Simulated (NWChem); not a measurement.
Molecule: AlH5S; SMILES of its parts S.[AlH3]

```xyz
7

Al     0.0202    -1.3781     0.0000
H      0.8064    -1.5461     1.3784
H      0.8064    -1.5461    -1.3784
H     -1.5670    -1.5628     0.0000
S      0.0819     1.2263     0.0000
H     -0.8093     1.4748     0.9827
H     -0.8093     1.4748    -0.9827
```
Atoms are numbered in this order, from 1.

Structure relaxed at the B3LYP/6-31G* (spherical d) level.

Symmetry labels are those of Cs in the frame above (b1 and b2, or b-type labels, depend on it).

Task: List the 4 lowest vertical singlet excitations from Hartree-Fock/6-31+G* (spherical d), TDHF (NWChem).

Result: 
| state | energy (eV) | oscillator strength | symmetry | leading excitation (squared amplitude) |
|---|---|---|---|---|
| S1 | 7.25 | 0.001 | a" | HOMO−2 → LUMO+7 (0.75) |
| S2 | 7.51 | 0.008 | a' | HOMO → LUMO (0.57) |
| S3 | 7.65 | 0.005 | a" | HOMO−1 → LUMO (0.49) |
| S4 | 7.81 | 0.055 | a' | HOMO−2 → LUMO (0.67) |
